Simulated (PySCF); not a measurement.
From one molecule to another.

First species: C₆H₁₁F₂N.
SMILES: `C=C(C)[C@@H](NC)C(F)F`

Second species: C₆H₅FO.
Structure used (GFN2-xTB), in Å, numbered top down from 1:
```xyz
13
C6H5FO angstrom
O      2.4279    0.3663   -0.3899
C      1.1086    0.1284   -0.1993
C      0.5342   -1.0437   -0.6794
C     -0.8127   -1.2893   -0.4864
C     -1.6110   -0.3784    0.1854
C     -1.0595    0.7948    0.6718
C      0.2838    1.0286    0.4723
F      0.8521    2.1760    0.9396
H      2.6623    1.2178    0.0045
H      1.1642   -1.7459   -1.2008
H     -1.2428   -2.2033   -0.8662
H     -2.6609   -0.5771    0.3316
H     -1.6507    1.5264    1.1990
```

Levels: PBE0/pcSseg-1 for dipole moment, HOMO energy, LUMO energy and HOMO–LUMO gap; GFN2-xTB for rotational constant A and rotational constant C. Geometries: GFN2-xTB. Each species is one conformer at its optimised geometry, gas phase, non-relativistic unless stated. Electronic properties by PySCF.

The conformers computed, where there is a choice (atom-mapped SMILES and torsion angles):
- `[CH2:1]=[C:2]([CH3:3])[C@@H:4]([NH:5][CH3:6])[CH:7]([F:8])[F:9]`: C1–C2–C4–N5 128°, C2–C4–N5–C6 -70°, C2–C4–C7–F8 172°
- `[OH:1][c:2]1[cH:3][cH:4][cH:5][cH:6][c:7]1[F:8]`: H–O1–C2–C3 180°

```
             property   column X   column Y
        dipole moment     0.73 D     1.94 D
          HOMO energy   -6.77 eV   -6.93 eV
          LUMO energy   -0.36 eV    0.17 eV
        HOMO–LUMO gap    6.41 eV    7.10 eV
rotational constant A  3.344 GHz  1.830 GHz
rotational constant C  1.344 GHz  0.974 GHz
```

**Question.** Which column belongs to which species?

**Answer.** Column X is the second species and column Y the first. The first has 20 atoms and 72 electrons, the second 13 and 58.

**Question.** How does each property change from the first species to the second?

**Answer.** dipole moment -1.21 D; HOMO energy +0.16 eV; LUMO energy -0.53 eV; HOMO–LUMO gap -0.69 eV; rotational constant A +1.514 GHz; rotational constant C +0.370 GHz.

On the first: A dipole of 1.94 D is allowed in C1, and pure rotational transitions are dipole-allowed. The dipole matches unit charges of opposite sign 0.40 Å apart (1 e·Å = 4.8032 D).

On the second: The dipole equals about 2.4 × 10⁻³⁰ C·m (1 D = 3.33564 × 10⁻³⁰ C·m). A dipole of 0.73 D is allowed in Cs, and pure rotational transitions are dipole-allowed.

Run times: of two timed runs behind this (PBE0/pcSseg-1 NMR shielding; inputs of 13 to 20 atoms), the shorter took 17 s of wall time and the longer 1.8 min, on one thread of Intel Xeon at 2.5 GHz (where recorded). Some hosts were shared, so the times are rough.
